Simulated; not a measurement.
# Molecular dynamics of Tl24H2N

The input (input.yaml):

```yaml
crystal:
  lattice:
    - [6.92, 0.0, 0.0]
    - [5.19, 8.989344, 0.0]
    - [0.0, 0.0, 21.29881]
  atoms:
    - { symbol: Tl, position: [-0.1666667, 0.2222222, 0.046951] }
    - { symbol: Tl, position: [0.3333333, 0.2222222, 0.046951] }
    - { symbol: Tl, position: [-0.1666667, 0.5555556, 0.046951] }
    - { symbol: Tl, position: [0.3333333, 0.5555556, 0.046951] }
    - { symbol: Tl, position: [-0.1666667, 0.8888889, 0.046951] }
    - { symbol: Tl, position: [0.3333333, 0.8888889, 0.046951] }
    - { symbol: Tl, position: [0.0, 0.0, 0.1768301] }
    - { symbol: Tl, position: [0.5, 0.0, 0.1768301] }
    - { symbol: Tl, position: [0.0, 0.3333333, 0.1768301] }
    - { symbol: Tl, position: [0.5, 0.3333333, 0.1768301] }
    - { symbol: Tl, position: [0.0, 0.6666667, 0.1768301] }
    - { symbol: Tl, position: [0.5, 0.6666667, 0.1768301] }
    - { symbol: Tl, position: [-0.1666667, 0.2222222, 0.3067092] }
    - { symbol: Tl, position: [0.3333333, 0.2222222, 0.3067092] }
    - { symbol: Tl, position: [-0.1666667, 0.5555556, 0.3067092] }
    - { symbol: Tl, position: [0.3333333, 0.5555556, 0.3067092] }
    - { symbol: Tl, position: [-0.1666667, 0.8888889, 0.3067092] }
    - { symbol: Tl, position: [0.3333333, 0.8888889, 0.3067092] }
    - { symbol: Tl, position: [0.0, 0.0, 0.4365882] }
    - { symbol: Tl, position: [0.5, 0.0, 0.4365882] }
    - { symbol: Tl, position: [0.0, 0.3333333, 0.4365882] }
    - { symbol: Tl, position: [0.5, 0.3333333, 0.4365882] }
    - { symbol: Tl, position: [0.0, 0.6666667, 0.4365882] }
    - { symbol: Tl, position: [0.5, 0.6666667, 0.4365882] }
    - { symbol: "N", position: [0.499787, -0.014687, 0.6573247] }
    - { symbol: H, position: [0.6321943, -0.0490201, 0.6854953] }
    - { symbol: H, position: [0.3673798, 0.0196461, 0.6854953] }
basis:
  ecutwfc: 420.0
kpoints:
  mp_grid: { grid: [2, 1, 1] }
hamiltonian:
  xc: pbe
scf:
  occupations: { method: fermi_dirac, width: 0.1 }
  lower_state_search: "off"
md:
  timestep: 0.5
  n_steps: 430
  ensemble: nve
  initial_velocities: zero
  seed: 768481
  initial_site_velocities:
    - { site: 24, velocity: [0.009976, 0.0, -0.011889] }
    - { site: 25, velocity: [0.009976, 0.0, -0.011889] }
    - { site: 26, velocity: [0.009976, 0.0, -0.011889] }
  constraints: [{ sites: [0, 1, 2, 3, 4, 5] }]
```

Command:

```bash
$ dft run input.yaml --threads 4 --pin off --max-ram 10240MiB --backend cpu --events-out ev --progress --plain --runs-dir out
```

It starts from an unrelaxed structure (largest force component 1.98 eV/Å).

Output, in part (step lines):

```
md step     0: t =     0.00 fs  T =    73.7 K  F+E_penalty+E_count = -275070.05125789 eV  E_kin = 0.200002 eV  conserved = -275069.85125638 eV  (16 SCF iters)
md step     1: t =     0.50 fs  T =    75.5 K  F+E_penalty+E_count = -275070.05640264 eV  E_kin = 0.205022 eV  conserved = -275069.85138049 eV  (7 SCF iters)
md step     2: t =     1.00 fs  T =    79.8 K  F+E_penalty+E_count = -275070.06842610 eV  E_kin = 0.216741 eV  conserved = -275069.85168471 eV  (8 SCF iters)
md step     3: t =     1.50 fs  T =    84.9 K  F+E_penalty+E_count = -275070.08259736 eV  E_kin = 0.230582 eV  conserved = -275069.85201564 eV  (9 SCF iters)
md step     4: t =     2.00 fs  T =    89.0 K  F+E_penalty+E_count = -275070.09369326 eV  E_kin = 0.241466 eV  conserved = -275069.85222772 eV  (9 SCF iters)
md step     5: t =     2.50 fs  T =    90.6 K  F+E_penalty+E_count = -275070.09825468 eV  E_kin = 0.246002 eV  conserved = -275069.85225306 eV  (3 SCF iters)
md step     6: t =     3.00 fs  T =    89.7 K  F+E_penalty+E_count = -275070.09568611 eV  E_kin = 0.243574 eV  conserved = -275069.85211232 eV  (4 SCF iters)
md step     7: t =     3.50 fs  T =    87.0 K  F+E_penalty+E_count = -275070.08801165 eV  E_kin = 0.236133 eV  conserved = -275069.85187854 eV  (4 SCF iters)
[... lines left out ...]
md step   430: t =   215.00 fs  T =   521.2 K  F+E_penalty+E_count = -275071.26684823 eV  E_kin = 1.414801 eV  conserved = -275069.85204742 eV  (7 SCF iters)
```

The steps, from the saved trajectory:

```csv
time (fs),T (K),potential energy less start (eV),conserved less start (meV/atom)
0,74,0.000,0.00
7,93,-0.053,-0.03
14,92,-0.049,-0.02
21,95,-0.059,-0.01
28,118,-0.122,-0.04
35,113,-0.106,-0.01
42,136,-0.170,-0.03
49,153,-0.216,-0.03
56,158,-0.229,-0.01
63,196,-0.333,-0.04
70,209,-0.369,-0.01
77,245,-0.466,-0.02
84,295,-0.601,-0.03
91,337,-0.716,0.00
98,430,-0.969,-0.04
105,517,-1.204,-0.01
112,621,-1.487,-0.03
119,624,-1.496,-0.04
126,378,-0.827,-0.01
133,256,-0.496,-0.03
140,493,-1.139,-0.01
147,710,-1.728,-0.04
154,724,-1.766,-0.03
161,659,-1.589,-0.01
168,628,-1.506,-0.03
175,623,-1.491,-0.02
182,570,-1.348,-0.02
189,538,-1.261,-0.03
196,588,-1.398,-0.02
203,613,-1.464,-0.03
210,554,-1.304,-0.04
```

All steps were run. The conserved energy stayed within 0.053 meV per atom of its start (net change -0.029 meV per atom), so the integration is sound. A run of 0.21 ps of so small a system gives no equilibrium averages. Limits of this set-up: coarse k mesh, slab without dipole correction, odd electron count without spin.

Mean squared displacements from the first frame to the last: Tl 0.01 Å², N 19.37 Å², H 25.44 Å².

Last frame:

```xyz
27
Lattice="6.9200 0.0000 0.0000 5.1900 8.9893 0.0000 0.0000 0.0000 21.2988" Properties=species:S:1:pos:R:3
Tl 0.000 1.998 1.000
Tl 3.460 1.998 1.000
Tl 1.730 4.994 1.000
Tl 5.190 4.994 1.000
Tl 3.460 7.990 1.000
Tl 6.920 7.990 1.000
Tl 0.049 -0.059 3.831
Tl 3.536 -0.044 3.852
Tl 1.793 2.940 3.841
Tl 5.242 2.946 3.839
Tl 3.526 5.958 3.841
Tl 6.987 5.947 3.812
Tl -0.072 2.046 6.491
Tl 3.413 2.057 6.497
Tl 1.664 5.050 6.493
Tl 5.133 5.044 6.499
Tl 3.391 8.050 6.518
Tl 6.855 8.026 6.477
Tl 0.057 -0.021 9.487
Tl 3.294 -0.026 9.411
Tl 1.761 2.989 9.503
Tl 5.217 2.977 9.501
Tl 3.475 5.973 9.477
Tl 6.933 5.971 9.501
N 7.309 -0.133 12.014
H 7.235 0.176 13.011
H 8.203 -0.696 12.027
```

The run took 30 min on 4 threads of Intel(R) Xeon(R) Platinum 8488C (Sapphire Rapids) (shared host), peak memory 2.9 GiB.
